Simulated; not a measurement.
No III, 100 electrons, occupied as [Rn] 5f14 (the NIST ground configuration). Method: scalar-relativistic Kohn-Sham, PBE, spin-unpolarised, spherical densities, point nucleus; hard spherical wall at 3.5 bohr; computed with a radial shooting solver on a logarithmic mesh with Libxc functionals.

Normalised radial functions P(r) = r R(r), r in bohr:

r,5s,5p,6s
0.002318,0.3159,0.0319,0.1399
0.002655,0.3282,0.0391,0.1453
0.003066,0.3384,0.0486,0.1498
0.003513,0.3443,0.0595,0.1524
0.004057,0.3454,0.0735,0.1529
0.004686,0.3398,0.0904,0.1504
0.005368,0.3268,0.1096,0.1446
0.0062,0.3034,0.1337,0.1342
0.007103,0.2705,0.1603,0.1196
0.008203,0.2228,0.1928,0.0985
0.009474,0.1610,0.2298,0.0710
0.01085,0.0894,0.2685,0.0393
0.01253,0.0002,0.3124,-0.0003
0.01436,-0.0942,0.3551,-0.0421
0.01659,-0.2006,0.3987,-0.0892
0.01915,-0.3062,0.4365,-0.1360
0.02194,-0.3962,0.4618,-0.1757
0.02534,-0.4688,0.4707,-0.2076
0.02904,-0.5028,0.4551,-0.2223
0.03353,-0.4881,0.4054,-0.2153
0.03873,-0.4096,0.3149,-0.1799
0.04437,-0.2723,0.1894,-0.1184
0.05124,-0.0659,0.0175,-0.0264
0.05918,0.1815,-0.1813,0.0835
0.0678,0.4174,-0.3716,0.1876
0.0783,0.6178,-0.5415,0.2747
0.0897,0.7071,-0.6341,0.3112
0.1036,0.6476,-0.6207,0.2800
0.1196,0.4092,-0.4671,0.1687
0.1371,0.0449,-0.1968,0.0030
0.1583,-0.4075,0.1791,-0.1977
0.1814,-0.7830,0.5423,-0.3564
0.2095,-0.9906,0.8283,-0.4286
0.2419,-0.9009,0.9079,-0.3574
0.2771,-0.5249,0.7369,-0.1572
0.3201,0.1000,0.3075,0.1427
0.3667,0.7541,-0.2486,0.4194
0.4235,1.3275,-0.8522,0.5959
0.4891,1.6335,-1.3160,0.5702
0.5603,1.6329,-1.5271,0.3444
0.6471,1.3830,-1.4888,-0.0503
0.7414,1.0258,-1.2610,-0.4679
0.8562,0.6466,-0.9227,-0.8408
0.9888,0.3505,-0.5896,-1.0589
1.133,0.1702,-0.3408,-1.0994
1.308,0.0673,-0.1662,-0.9939
1.499,0.0237,-0.0734,-0.8071
1.731,0.0065,-0.0263,-0.5790
1.999,0.0014,-0.0078,-0.3703
2.29,0.0003,-0.0021,-0.2169
2.645,0.0000,-0.0004,-0.1068
3.031,0.0000,-0.0001,-0.0435
3.5,0.0000,0.0000,0.0000

5s: eigenvalue -486.07 eV, 4 radial nodes at r = 0.0125, 0.0533, 0.139, 0.313 bohr, <r> = 0.545 bohr, 90 % of the charge inside 0.767 bohr. 5p: eigenvalue -314.62 eV, 3 radial nodes at r = 0.0519, 0.148, 0.346 bohr, <r> = 0.621 bohr, 90 % of the charge inside 0.882 bohr. 6s: eigenvalue -77.014 eV, 5 radial nodes at r = 0.0125, 0.0531, 0.137, 0.300, 0.636 bohr, <r> = 1.21 bohr, 90 % of the charge inside 1.72 bohr.

Timing: the run behind this took 0.19 s of wall time on one thread (processor not recorded).
